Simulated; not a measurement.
Reactions of `CCCC(C)=O`.

Program: an electronic-structure code. Geometries: PBE0-D4/def2-TZVP. ΔE: electronic, gas phase. CCSD(T)/CBS is the MP2 limit (def2-TZVPP, def2-QZVPP) plus CCSD(T) − MP2 in def2-TZVPP, frozen cores. This one scheme is used for every species. Functionals use def2-TZVPP. B3LYP here is the variant with VWN-RPA as its local correlation; programs differ in this. Elements past krypton have def2 core potentials. For Au, In, Te outer-core shells are correlated without core-valence functions, which leaves a few kJ/mol of doubt a bond. Each species was taken in one conformer, which may not be the lowest.

| reaction | B3LYP-D4 (kJ/mol) | ωB97M-V (kJ/mol) | CCSD(T)/CBS(def2) (kJ/mol) |
| --- | --- | --- | --- |
| `CCCC(C)=O` + `[F][Al]([F])[SiH3]` → `C[SiH2][Al]([F])[F]` + `CCCC=O` | -12 | -12 | -11 |
| `CCCC(C)=O` + `OC1CCCCC1` → `CC(=O)OC1CCCCC1` + propane | -38 | -36 | -30 |
| `CCCC(C)=O` + `O[SiH](O)F` → `CO[SiH](O)F` + `CCCC=O` | 75 | 81 | 84 |
| `CCCC(C)=O` + `C#CN` → `C#CNC(C)=O` + propane | -43 | -35 | -34 |
| `CCCC(C)=O` + `C[NH][In]([Cl])[Cl]` → `C[N](C)[In]([Cl])[Cl]` + `CCC(C)=O` | 18 | 22 | 21 |
| `CCCC(C)=O` + `[SH][Au]` → `C[S][Au]` + `CCC(C)=O` | 6 | 15 | 11 |
| `CCCC(C)=O` + H₂Te → `CCC[TeH]` + acetaldehyde | 22 | 29 | 19 |
| `CCCC(C)=O` + H₂O → `CCCC(=O)O` + CH₄ | -60 | -59 | -48 |
| `CCCC(C)=O` + ethanol → `CCCOCC` + acetaldehyde | 52 | 57 | 59 |
| `CCCC(C)=O` + `C=O` → `CC(=O)CC=O` + ethane | -34 | -31 | -27 |

Largest T1 diagnostic: 0.025, for `[SH][Au]`, so its coupled-cluster energy is less sure.

Wall times of runs on species here (3 to 24 atoms): PBE0-D4/def2-TZVPP single point (27 runs), 0.2 to 11 s each on 2 to 4 threads, plus one NVIDIA H100 GPU for 6 of the runs; PBE0-D4/def2-TZVP vibrational analysis (18 runs), 0.8 s to 2.9 min each on 2 to 4 threads, plus one NVIDIA H100 GPU for one of the runs. They ran on various AMD EPYC, Arm Neoverse and Intel Xeon processors (where recorded). Some hosts and some GPUs were shared with other jobs. The program was a development build.
